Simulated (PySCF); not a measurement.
One of the candidates below gave these computed data.

All candidates are C3H3Cl2FSi.

* Dipole: 2.58 D [B3LYP/def2-SVPD]
* UV, strongest line: among the 8 lowest singlet transitions: S6 at 6.44 eV (192 nm, f = 0.159) [TDDFT B3LYP/def2-SVPD]
* NMR, other nuclei: isotropic shieldings of nuclei other than C and H, by class: 218 (1 F), 445 (1 Si), 436 (2 Cl) ppm [GIAO PBE0/pcSseg-1]
* Rotational structure: rotational constants A, B, C: 2.284, 0.687, 0.617 GHz [GFN2-xTB]
* 1H NMR: chemical shifts (computed TMS as zero) by class: 4.32 (3 H) ppm [GIAO PBE0/pcSseg-1]
* 13C NMR: chemical shifts (computed TMS as zero) by class: 119.7 (1 C), 105.5 (1 C), 100.2 (1 C) ppm [GIAO PBE0/pcSseg-1]

Electronic properties: PySCF, gas phase, density fitting. Levels stand in brackets. Isolated species at its GFN2-xTB geometry, gas phase. Each NMR value is the plain mean over a class of atoms that symmetry, rotation or inversion makes alike.

Question: Which candidate is it?
A. `C#C[Si@H](F)C(Cl)Cl`
B. `FC(Cl)(Cl)C#C[SiH3]`
C. `C#C[SiH2]C(F)(Cl)Cl`
D. `F[C@@H]1C=C1[SiH](Cl)Cl`

Answer: B. It is `FC(Cl)(Cl)C#C[SiH3]`. Numbering: `[F:1][C:2]([Cl:3])([Cl:4])[C:5]#[C:6][SiH3:7]`. Its formula, C3H3Cl2FSi, gives 2 degrees of unsaturation: 0 rings and 2 π bonds in the structure found. 3 carbons fall into 3 classes; from least to most shielded: CCl2 carbon [C2] (119.7 ppm), alkyne carbon [C5] (105.5 ppm), alkyne carbon [C6] (100.2 ppm). All hydrogens form one class (4.32 ppm): Si–H hydrogen. The other shieldings belong to: 218 ppm, alkyl fluorine [F1]; 445 ppm, SiH3 silicon [Si7]; 436 ppm, chlorine on a fluorinated carbon [Cl3/Cl4]. By its constants the optimised geometry is an asymmetric top. NMR values of atoms bound to several Cl lack the spin–orbit term that these neighbours bring.

The others, at the same levels:
- `C#C[Si@H](F)C(Cl)Cl` fails: its computed 13C shifts are 105.6 (1 C), 84.5 (1 C), 72.4 (1 C) ppm, 1H shifts are 5.67 (1 H), 4.78 (1 H), 2.08 (1 H) ppm and rotational constant A is 1.881 GHz (against 2.284 GHz).
- `F[C@@H]1C=C1[SiH](Cl)Cl` fails: its computed 13C shifts are 148.0 (1 C), 140.7 (1 C), 69.5 (1 C) ppm, 1H shifts are 8.72 (1 H), 6.10 (1 H), 5.16 (1 H) ppm and strongest line among the 8 lowest singlet transitions is S6 at 7.08 eV (175 nm, f = 0.119) (against S6 at 6.44 eV).
- `C#C[SiH2]C(F)(Cl)Cl` fails: its computed 13C shifts are 137.4 (1 C), 107.6 (1 C), 82.1 (1 C) ppm, 1H shifts are 4.65 (2 H), 2.08 (1 H) ppm and rotational constant A is 1.804 GHz (against 2.284 GHz).

Each candidate is one conformer, not necessarily the lowest. The conformers computed, where there is a choice (atom-mapped SMILES and torsion angles):
- `[CH:1]#[C:2][Si@H:3]([F:4])[CH:5]([Cl:6])[Cl:7]`: C2–Si3–C5–Cl6 -59°
- `[F:1][C@@H:2]1[CH:3]=[C:4]1[SiH:5]([Cl:6])[Cl:7]`: C3–C4–Si5–Cl6 -4°
- `[CH:1]#[C:2][SiH2:3][C:4]([F:5])([Cl:6])[Cl:7]`: C2–Si3–C4–F5 180°

Wall time of the runs with 10 atoms in the input: PBE0/pcSseg-1 NMR shielding (4 runs), 24 to 34 s each; TDDFT B3LYP/def2-SVPD (4 runs), 30 to 35 s each. They ran on one thread of various Arm Neoverse processors. Each time covers all that its run computed. The hosts were shared with other jobs, which can slow a run.
